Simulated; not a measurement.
Results of a calculation; reference values are marked as such.
As4+, configuration [Ar] 3d10 4s1.

Code: a radial shooting solver on a logarithmic mesh with Libxc functionals. Model: scalar-relativistic Kohn-Sham, TASK exchange with Perdew-Wang LDA correlation, spin-polarised, spherical densities, finite nucleus; open shells are filled with parallel spins first; meta-GGA in the generalised Kohn-Sham scheme; Fermi nuclear charge, rms radius 4.0968 fm.

Energy parts (eV):
| part | energy |
|---|---|
| total | -61407.130 |
| kinetic | 62575.097 |
| electron-nucleus | -146579.434 |
| Hartree | 24829.339 |
| exchange-correlation | -2232.132 |

Orbitals (lengths in bohr, moments of r in powers of bohr):
| orbital | occ. | eigenvalue (eV) | <r^2> |
|---|---|---|---|
| 1s up | 1 | -11804.62 | 0.002795 |
| 1s down | 1 | -11804.47 | 0.002795 |
| 2s up | 1 | -1552.583 | 0.04862 |
| 2s down | 1 | -1552.601 | 0.04863 |
| 2p up | 3 | -1366.899 | 0.03856 |
| 2p down | 3 | -1366.877 | 0.03856 |
| 3s up | 1 | -247.2114 | 0.4147 |
| 3s down | 1 | -247.1615 | 0.4136 |
| 3p up | 3 | -188.9430 | 0.4483 |
| 3p down | 3 | -188.8490 | 0.4449 |
| 3d up | 5 | -92.2538 | 0.5571 |
| 3d down | 5 | -91.8720 | 0.5347 |
| 4s up | 1 | -58.3401 | 3.130 |

The highest occupied level is 4s up at -58.340 eV. The spin density at the nucleus is 35.47 e/bohr^3 (1s 0.39, 2s 0.22, 3s -0.11, 4s 34.97).

Empty levels of this run are not shown, since the potential may be unsettled where no density lies.

Run time: the run behind this needed 0.11 s (wall time) on one thread (processor not recorded).
